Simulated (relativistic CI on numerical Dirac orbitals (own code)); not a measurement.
## Electric-dipole lines of Db LXV

These numbers are calculated, not measured: Dirac-Coulomb-Breit CI, orbitals from a KLI potential per configuration, a model potential for QED, unscaled Slater integrals (own radial code, finite nucleus).

Configuration list (outside the closed core [Ar] 3d10): 4s²4p⁶4d⁵, 4s²4p⁶4d⁴4f, 4s²4p⁵4d⁶, 4s4p⁶4d⁵4f, 4p⁶4d⁷, 4p⁵4d⁸, 4s²4p⁶4d³5s², 4s²4p⁶4d²4f5s², 4s4p⁶4d³4f5s². Double excitations out of closed p, d and f shells are left out; levels of such configurations are missing from the list, as are those of other unlisted configurations, and high levels can miss mixing partners.

| λ vac (Å) | Lower | Upper | A (s⁻¹) | log gf | S velocity/length |
| --- | --- | --- | --- | --- | --- |
| 24.680 | 4s²4p⁶4d⁵ ²D5/2 [1] | 4s²4p⁶4d⁴4f ²D°5/2 [88] | 1.24e+13 | 0.83 | 0.73 |
| 24.755 | 4s²4p⁶4d⁵ ²D5/2 [1] | 4s²4p⁶4d⁴4f ²P°3/2 [87] | 9.40e+12 | 0.54 | 0.74 |
| 24.960 | 4s²4p⁶4d⁵ ²D5/2 [1] | 4s²4p⁶4d⁴4f ²F°7/2 [85] | 1.24e+12 | -0.03 | 0.75 |
| 24.960 | 4s²4p⁶4d⁵ ²D5/2 [1] | 4s²4p⁶4d⁴4f ⁴P°3/2 [84] | 1.26e+12 | -0.33 | 0.77 |
| 25.061 | 4s²4p⁶4d⁵ ²D5/2 [1] | 4s²4p⁶4d⁴4f ²F°7/2 [82] | 7.48e+12 | 0.75 | 0.76 |
| 25.241 | 4s²4p⁶4d⁵ ²D5/2 [1] | 4s²4p⁶4d⁴4f ²G°7/2 [79] | 3.01e+11 | -0.64 | 0.76 |
| 25.536 | 4s²4p⁶4d⁵ ²D5/2 [1] | 4s²4p⁶4d⁴4f ⁴D°7/2 [73] | 4.44e+11 | -0.46 | 0.74 |
| 26.006 | 4s²4p⁶4d⁵ ⁴D3/2 [5] | 4s²4p⁶4d⁴4f ²P°1/2 [191] | 1.47e+12 | -0.53 | 0.75 |
| 26.437 | 4s²4p⁶4d⁵ ⁶S5/2 [2] | 4s²4p⁶4d⁴4f ²D°5/2 [166] | 4.37e+11 | -0.56 | 0.72 |
| 26.741 | 4s²4p⁶4d⁵ ²H11/2 [4] | 4s²4p⁶4d⁴4f ⁴I°9/2 [168] | 2.88e+11 | -0.51 | 0.68 |
| 26.744 | 4s²4p⁶4d⁵ ⁶S5/2 [2] | 4s²4p⁶4d⁴4f ⁴D°7/2 [162] | 1.58e+12 | 0.13 | 0.73 |
| 26.931 | 4s²4p⁶4d⁵ ⁴D3/2 [5] | 4s²4p⁶4d⁴4f ²P°3/2 [167] | 1.13e+12 | -0.31 | 0.71 |
| 26.977 | 4s²4p⁶4d⁵ ⁴G7/2 [3] | 4s²4p⁶4d⁴4f ²G°9/2 [165] | 3.66e+11 | -0.40 | 0.74 |
| 27.052 | 4s²4p⁶4d⁵ ²H11/2 [4] | 4s²4p⁶4d⁴4f ²G°9/2 [165] | 1.34e+12 | 0.17 | 0.69 |
| 27.190 | 4s²4p⁶4d⁵ ⁴G7/2 [3] | 4s²4p⁶4d⁴4f ⁴D°7/2 [162] | 6.97e+11 | -0.21 | 0.69 |
| 27.277 | 4s²4p⁶4d⁵ ²G9/2 [6] | 4s²4p⁶4d⁴4f ²G°9/2 [165] | 7.02e+11 | -0.11 | 0.69 |
| 27.498 | 4s²4p⁶4d⁵ ²F7/2 [8] | 4s²4p⁶4d⁴4f ²D°5/2 [166] | 8.77e+11 | -0.22 | 0.67 |
| 29.225 | 4s²4p⁶4d⁵ ²G9/2 [6] | 4s²4p⁵4d⁶ ⁴F°7/2 [128] | 6.89e+11 | -0.15 | 0.71 |
| 29.284 | 4s²4p⁶4d⁵ ⁴G7/2 [3] | 4s²4p⁵4d⁶ ²D°5/2 [122] | 3.83e+11 | -0.53 | 0.72 |
| 29.285 | 4s²4p⁶4d⁵ ²H11/2 [4] | 4s²4p⁵4d⁶ ²G°9/2 [124] | 9.11e+11 | 0.07 | 0.70 |
| 29.422 | 4s²4p⁶4d⁵ ²F7/2 [8] | 4s²4p⁵4d⁶ ²F°5/2 [131] | 7.22e+11 | -0.25 | 0.70 |
| 29.448 | 4s²4p⁶4d⁵ ²D5/2 [7] | 4s²4p⁵4d⁶ ²D°3/2 [127] | 6.33e+11 | -0.48 | 0.71 |
| 29.528 | 4s²4p⁶4d⁵ ²H11/2 [4] | 4s²4p⁵4d⁶ ²H°11/2 [118] | 1.91e+11 | -0.52 | 0.71 |
| 29.615 | 4s²4p⁶4d⁵ ²D5/2 [1] | 4s²4p⁵4d⁶ ²P°3/2 [46] | 6.07e+11 | -0.50 | 0.73 |
| 29.649 | 4s²4p⁶4d⁵ ²F7/2 [8] | 4s²4p⁵4d⁶ ²G°7/2 [126] | 6.11e+11 | -0.19 | 0.72 |
| 29.665 | 4s²4p⁶4d⁵ ²D5/2 [7] | 4s²4p⁵4d⁶ ²D°5/2 [125] | 3.92e+11 | -0.51 | 0.72 |
| 29.699 | 4s²4p⁶4d⁵ ²H11/2 [4] | 4s²4p⁵4d⁶ ²H°11/2 [115] | 6.30e+11 | 0.00 | 0.73 |
| 29.723 | 4s²4p⁶4d⁵ ²G9/2 [6] | 4s²4p⁵4d⁶ ²G°9/2 [119] | 7.02e+11 | -0.03 | 0.71 |
| 29.811 | 4s²4p⁶4d⁵ ²D5/2 [1] | 4s²4p⁵4d⁶ ²D°5/2 [45] | 6.17e+11 | -0.31 | 0.72 |
| 29.817 | 4s²4p⁶4d⁵ ²D5/2 [1] | 4s²4p⁵4d⁶ ⁴D°7/2 [44] | 2.79e+11 | -0.53 | 0.71 |
| 29.818 | 4s²4p⁶4d⁵ ⁴G7/2 [3] | 4s²4p⁵4d⁶ ⁴G°7/2 [111] | 7.38e+11 | -0.10 | 0.72 |
| 29.866 | 4s²4p⁶4d⁵ ⁶S5/2 [2] | 4s²4p⁵4d⁶ ²F°5/2 [104] | 7.46e+11 | -0.22 | 0.73 |
| 30.224 | 4s²4p⁶4d⁵ ²D5/2 [7] | 4s²4p⁵4d⁶ ²F°7/2 [114] | 3.41e+11 | -0.43 | 0.73 |
| 30.330 | 4s²4p⁶4d⁵ ⁶S5/2 [2] | 4s²4p⁵4d⁶ ²G°7/2 [96] | 7.75e+11 | -0.07 | 0.73 |
| 30.355 | 4s²4p⁶4d⁵ ²D5/2 [7] | 4s²4p⁵4d⁶ ²D°5/2 [113] | 3.67e+11 | -0.52 | 0.74 |
| 30.562 | 4s²4p⁶4d⁵ ²H11/2 [4] | 4s²4p⁵4d⁶ ²I°13/2 [102] | 4.22e+11 | -0.08 | 0.74 |
| 30.715 | 4s²4p⁶4d⁵ ²G9/2 [6] | 4s²4p⁵4d⁶ ⁴G°11/2 [107] | 6.44e+11 | 0.04 | 0.74 |
| 30.721 | 4s²4p⁶4d⁵ ²D5/2 [1] | 4s²4p⁵4d⁶ ⁴D°7/2 [42] | 3.11e+11 | -0.45 | 0.76 |
| 30.729 | 4s²4p⁶4d⁵ ⁴G7/2 [3] | 4s²4p⁵4d⁶ ²G°9/2 [100] | 7.59e+11 | 0.03 | 0.74 |
| 32.472 | 4s²4p⁶4d⁵ ⁶S5/2 [2] | 4s²4p⁶4d⁴4f ⁴D°7/2 [73] | 3.54e+11 | -0.35 | 0.67 |
| 32.610 | 4s²4p⁶4d⁵ ⁴G7/2 [3] | 4s²4p⁶4d⁴4f ²G°9/2 [80] | 2.44e+11 | -0.41 | 0.68 |
| 32.634 | 4s²4p⁶4d⁵ ²G9/2 [6] | 4s²4p⁶4d⁴4f ²H°11/2 [83] | 3.14e+11 | -0.22 | 0.69 |
| 32.773 | 4s²4p⁶4d⁵ ²H11/2 [4] | 4s²4p⁶4d⁴4f ²I°13/2 [78] | 3.96e+11 | -0.05 | 0.70 |
| 32.956 | 4s²4p⁶4d⁵ ²F7/2 [8] | 4s²4p⁶4d⁴4f ²H°9/2 [86] | 2.24e+11 | -0.44 | 0.68 |
| 33.254 | 4s²4p⁶4d⁵ ²D5/2 [1] | 4s²4p⁶4d⁴4f ²F°7/2 [38] | 1.76e+11 | -0.63 | 0.67 |

Terms are leading LS components. Brackets give the number of a level in order of energy, since labels repeat. The list gives strong lines, with weight on those to low levels, among the lowest 200 of 1946 levels, so that lines to higher ones, which can be the strongest, are missing. Levels whose partners in the same complex of configurations lie outside the list can be far off, and so can their lines. Rates are taken at the computed energies, electric ones in the length gauge. A velocity-to-length ratio far from 1 marks an uncertain rate.

At this charge energies of transitions that change n are usually good to better than 1 %, and those within a shell (Δn = 0) to a few per cent.

LS names give the leading component of a level, which can be under half, so a name can repeat, a term be missing and a line seem to break the LS rules.

Time and hardware: the run behind this needed 1.9 s of wall time on one thread of Arm Neoverse N1. The host was shared with other jobs.
